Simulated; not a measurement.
C₂H₅S (SMILES [CH2]SC), doublet, at a GFN2-xTB geometry.

The input:
Input:
```yaml
crystal:
  periodic: [false, false, false]
  atoms:
    - {symbol: C, position_ang: [0.00596101, 1.31810472, -0.60732876]}
    - {symbol: S, position_ang: [-0.17114785, 0.11511586, 0.58372680]}
    - {symbol: C, position_ang: [0.22202030, -1.37363243, -0.38519703]}
    - {symbol: H, position_ang: [0.71061926, 1.15790413, -1.39965789]}
    - {symbol: H, position_ang: [-0.22649668, 2.31627681, -0.29702164]}
    - {symbol: H, position_ang: [0.13226791, -2.22530445, 0.28055238]}
    - {symbol: H, position_ang: [-0.48349098, -1.45937936, -1.20603518]}
    - {symbol: H, position_ang: [1.23757816, -1.29818465, -0.76231178]}
basis:
  gaussian:
    orbitals: aug-pcseg-1.json
hamiltonian:
  xc: b3lyp
magnetization: {spin_polarized: true, initial_magnetization: 1}
```
The basis file holds aug-pcseg-1 in the JSON format of the Basis Set Exchange.

Question: Predict the <S^2> from B3LYP/aug-pcseg-1 run with an electronic-structure code.

Answer: 0.755

Question: Estimate the total energy that B3LYP/aug-pcseg-1 returns for this input.

Answer: -477.3460 Eh
